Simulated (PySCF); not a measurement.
# Atomic charges by several schemes

Species: C₆H₁₄ClFSi.
Structure used (GFN2-xTB), in Å, numbered top down from 1:
```xyz
23
C6H14ClFSi angstrom
C      1.904   -1.310   -0.882
C      1.415   -0.643    0.397
C      0.118    0.181    0.277
C     -0.163    0.768    1.665
Si     0.374    1.621   -0.981
C     -1.071   -0.671   -0.160
C     -2.434   -0.008   -0.061
F     -0.910   -1.061   -1.471
Cl    -1.168   -2.218    0.780
H      1.212   -2.075   -1.222
H      2.029   -0.580   -1.679
H      2.866   -1.785   -0.697
H      2.195    0.033    0.755
H      1.279   -1.409    1.165
H     -0.997    1.466    1.653
H     -0.383   -0.026    2.379
H      0.715    1.305    2.017
H     -0.581    2.686   -0.653
H      0.173    1.193   -2.360
H      1.730    2.127   -0.773
H     -2.719    0.134    0.976
H     -2.418    0.950   -0.576
H     -3.171   -0.650   -0.540
```

Density: PBE0/pcSseg-1 (PySCF); schemes: Mulliken, IAO, Hirshfeld and ESP-fitted. Geometry: GFN2-xTB, one conformer, isolated molecule.

Task: At which atom do the 4 schemes differ most?

Result: At C3: from -0.702 (Mulliken) to +0.208 e (ESP-fitted), 0.910 e apart.

Task: Which atoms carry the lowest charge in the Mulliken, IAO, Hirshfeld and ESP-fitted schemes?

Result: The schemes don't all agree: Mulliken C3 (-0.702); IAO C7 (-0.431); Hirshfeld C7 (-0.134); ESP-fitted C7 (-0.698).

Task: Which atoms carry the highest charge in the Mulliken, IAO, Hirshfeld and ESP-fitted schemes?

Result: All schemes agree: Mulliken Si5 (+0.476); IAO Si5 (+0.570); Hirshfeld Si5 (+0.301); ESP-fitted Si5 (+0.315).

Task: Give the atomic charges in each scheme.

Result: In e:

```csv
atom,environment,Mulliken,IAO,Hirshfeld,ESP-fitted
C1,methyl carbon,-0.245,-0.417,-0.126,-0.280
C2,chain CH2 carbon,-0.178,-0.247,-0.077,-0.006
C3,sp3 carbon bound to silicon,-0.702,-0.226,-0.071,+0.208
C4,methyl carbon,-0.152,-0.416,-0.121,-0.600
Si5,SiH3 silicon,+0.476,+0.570,+0.301,+0.315
C6,sp3 C–F carbon,+0.090,+0.325,+0.144,+0.038
C7,methyl carbon,-0.150,-0.431,-0.134,-0.698
F8,alkyl fluorine,-0.288,-0.303,-0.071,-0.120
Cl9,chlorine on a fluorinated carbon,-0.094,-0.129,-0.044,-0.095
H10,methyl hydrogen,+0.133,+0.152,+0.026,+0.076
H11,methyl hydrogen,+0.120,+0.131,+0.034,+0.062
H12,methyl hydrogen,+0.114,+0.142,+0.043,+0.089
H13,methylene hydrogen,+0.121,+0.130,+0.036,+0.035
H14,methylene hydrogen,+0.131,+0.139,+0.024,+0.037
H15,methyl hydrogen,+0.125,+0.137,+0.038,+0.177
H16,methyl hydrogen,+0.126,+0.147,+0.034,+0.160
H17,methyl hydrogen,+0.125,+0.145,+0.046,+0.154
H18,Si–H hydrogen,-0.071,-0.117,-0.077,-0.103
H19,Si–H hydrogen,-0.034,-0.099,-0.073,-0.065
H20,Si–H hydrogen,-0.060,-0.109,-0.071,-0.083
H21,methyl hydrogen,+0.135,+0.161,+0.049,+0.226
H22,methyl hydrogen,+0.134,+0.150,+0.047,+0.233
H23,methyl hydrogen,+0.145,+0.168,+0.047,+0.242
```

Mean size of the charges over all atoms: IAO 0.217 e, ESP-fitted 0.178 e, Mulliken 0.172 e, Hirshfeld 0.075 e. Each set sums to the total charge, 0, to within 0.001 e. The Hirshfeld scheme divides the density at each point in proportion to the densities of the neutral, spherically averaged free atoms. The IAO scheme counts the electrons in orthogonalised intrinsic atomic orbitals, a minimal basis polarised so that it spans the occupied orbitals exactly.

Task: Sum the charges by element, for elements with more than one atom.

Result: 
```csv
element,atoms,Mulliken,IAO,Hirshfeld,ESP-fitted
C,6,-1.337,-1.413,-0.386,-1.339
H,14,+1.243,+1.275,+0.200,+1.240
```

Task: How many electrons does the Hirshfeld scheme count on C1?

Result: Z − q = 6 − (-0.126) = 6.126.

Timing: the PBE0/pcSseg-1 NMR shielding run behind this (23 atoms in its input) took 2.1 min of wall time on one thread of Arm Neoverse N1, with a peak memory of 1.1 GiB. The host was shared, so the time is rough.
